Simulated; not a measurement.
Consider the redistribution: `C[SiH](Cl)N[SiH2]Cl` + `NC[SiH](O)O` → `C[SiH](Cl)CN` + `O[SiH](O)N[SiH2]Cl`.

Gas-phase electronic energies from the program, PBE0-D4/def2-TZVP geometries. CBS: MP2 limit from def2 TZ/QZ plus the TZ coupled-cluster correction, frozen cores. Each species was taken in one conformer, which may not be the lowest.

| species | CCSD(T)/CBS(def2) energy (Eh) |
| --- | --- |
| `C[SiH](Cl)N[SiH2]Cl` | -1594.86799 |
| `NC[SiH](O)O` | -536.49890 |
| `C[SiH](Cl)CN` | -884.54546 |
| `O[SiH](O)N[SiH2]Cl` | -1246.82512 |

Task: Work out ΔE.

Result: ΔE = (-884.54546) + (-1246.82512) − (-1594.86799) − (-536.49890) = -0.00369 Eh = -9.7 kJ/mol.

Largest T1 diagnostic among the species: 0.011.

In def2-TZVPP, CCSD(T) changes the Hartree–Fock value by +3.7 kJ/mol (the triples alone add +0.5 kJ/mol) and MP2 changes it by +3.7 kJ/mol.

Wall times of runs on species here: CCSD(T)/def2-TZVPP single point (4 runs), 4.1 s to 3.7 min each. They ran on 2 to 4 threads of various AMD EPYC and Arm Neoverse processors, plus one NVIDIA H100 GPU for 2 of the runs. Shared hosts and GPUs; development build.
